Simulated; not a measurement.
Someone proposes this structure and relaxes it. [SnCl2]+, multiplicity 2.

```xyz
3

Sn     0.0062    -0.0327     1.0119
Cl     1.1297     1.4014    -0.5221
Cl    -1.1359    -1.3687    -0.4898
```
Charge +1, spin multiplicity 2.

Question: What does the optimisation end at, by PBE0/def2-TZVP with def2 ECPs, unrestricted?

Answer: After 5 energy evaluations the energy has fallen by 5.18 kcal/mol and the intended bonds are there, in a shape that is bent, 120°. The end point (C2v): minimum.

Final geometry:
```xyz
3

Sn     0.0167    -0.0098     0.7577
Cl     1.2375     1.5278    -0.3867
Cl    -1.2542    -1.5181    -0.3710
```

No other multiplicity that converged ends lower. At the end point <S²> = 0.76. Spin–orbit coupling is left out, which matters for heavy atoms. Bonds are judged by distance (1.2 times the sum of covalent radii, 1.32 for bridging hydrogen, 1.5 where pieces are held stiffly; atoms across a flat four-ring of two O, N, S or halogen bridges, and doubly bridged s-block atoms, are not joined).
